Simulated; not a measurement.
A set of 12 reactions (group exchange), with CCSD(T)/CBS values in kJ/mol:

```csv
reaction,ΔE
`CC[CH](C)[AlH2]` + `OP([SiH3])S` → `O[P]([AlH2])[SiH3]` + `CCC(C)S`,5.6
`CC(O)[SeH]` + `[Cl][AlH][Cl]` → `[Cl][Al]([Cl])[SeH]` + `CCO`,-162.4
`BSC` + `C=NO` → `C/C=N/O` + `BS`,-24.3
`[SiH3][SiH]1C=N1` + `C/C=N/O` → `C/C=N\[SiH3]` + `O[SiH]1C=N1`,-296.5
`C[SiH2]BBr` + `B[SiH2]CF` → `B[SiH2]B[SiH2]C` + `FCBr`,128.3
`NCBO` + `BCCl` → `BC(Cl)BO` + CH₃NH₂,-17.5
`[CH3][GeH2][AlH][C]#N` + `CSC` → `C[S][GeH2][CH3]` + `[CH3][AlH][C]#N`,-73.5
`CSC(=N)N` + `BCN[SiH3]` → `BCN[SiH2]C` + `N=C(N)S`,-51.0
`CCC(O)CC` + `CCC` → `CCCC(CC)CC` + H₂O,-33.3
`O=C[SeH]` + `OC=S` → `OC(=S)[SeH]` + `C=O`,5.2
`O[SiH]([SiH3])S` + CH₄ → `C[SiH](O)S` + SiH₄,-11.5
`N[CH2][ZnH]` + `CC(C)F` → `[F][ZnH]` + `CC(C)CN`,-160.9
```

Computed with an electronic-structure code on PBE0-D4/def2-TZVP structures; ΔE is electronic, products minus reactants. CCSD(T)/CBS adds triple-zeta CCSD(T) − MP2 to the extrapolated MP2 energy (def2 sets, frozen cores). This one scheme is used for every species. Double bonds are as drawn, so ΔE can hold a change between cis and trans. DFT in def2-TZVPP. B3LYP here is the variant with VWN-RPA as its local correlation; programs differ in this. For Br, Ge, Se outer-core shells are correlated without core-valence functions, which leaves a few kJ/mol of doubt a bond. Scalar relativity is left out up to krypton. Each species was taken in one conformer, which may not be the lowest.

(1) Give the mean, mean absolute and largest difference (level minus CCSD(T)/CBS, kJ/mol) for: PBE-D4, PBE0-D4, ωB97X-V, ωB97M-V, r2SCAN, B3LYP, HF/def2-TZVPP, SCS-MP2/def2-TZVPP, CCSD(T)/def2-TZVPP, HF/def2-QZVPP, MP2/def2-QZVPP, SCS-MP2/def2-QZVPP, HF/CBS(def2), CCSD/CBS(def2). (Estimate.)

The largest T1 diagnostic in the set is 0.018, for `[F][ZnH]` (customary mark 0.02).

CCSD(T)/CBS is a level of theory with its own doubt, and the functionals carry their triple-zeta basis error, so these figures describe this set and don't rank the functionals.

## Answers

(1) Computed: 
| level | mean | mean absolute | largest |
| --- | --- | --- | --- |
| PBE-D4 | 8.9 | 12.2 | 49.0 |
| PBE0-D4 | 4.8 | 7.2 | 26.1 |
| ωB97X-V | 3.4 | 4.3 | 13.2 |
| ωB97M-V | 2.0 | 4.1 | 11.7 |
| r2SCAN | 4.5 | 6.9 | 19.5 |
| B3LYP | 7.1 | 7.9 | 30.7 |
| HF/def2-TZVPP | -1.5 | 11.4 | -42.2 |
| SCS-MP2/def2-TZVPP | -1.1 | 3.8 | -12.6 |
| CCSD(T)/def2-TZVPP | 0.8 | 2.5 | 6.1 |
| HF/def2-QZVPP | -2.1 | 11.0 | -45.1 |
| MP2/def2-QZVPP | -3.7 | 5.5 | -20.2 |
| SCS-MP2/def2-QZVPP | -1.8 | 4.0 | -17.3 |
| HF/CBS(def2) | -2.1 | 11.0 | -45.5 |
| CCSD/CBS(def2) | -0.8 | 2.0 | -9.0 |

Wall times of runs on species here (3 to 26 atoms): PBE-D4/def2-TZVPP single point (47 runs), 0.25 to 6 s each on 2 to 6 threads, plus one NVIDIA H100 GPU for 2 of the runs; wB97X-V/def2-TZVPP single point (47 runs), 0.5 to 16 s each on 2 to 6 threads, plus one NVIDIA H100 GPU for 2 of the runs; MP2/def2-QZVPP single point (35 runs), 4.9 to 50 s each on 2 to 6 threads, plus one NVIDIA H100 GPU for 2 of the runs; PBE0-D4/def2-TZVP vibrational analysis (37 runs), 0.8 s to 4.3 min each on 2 to 4 threads. They ran on various AMD EPYC, Arm Neoverse and Intel Xeon processors (where recorded). Some hosts and some GPUs were shared, and the program was a development build.
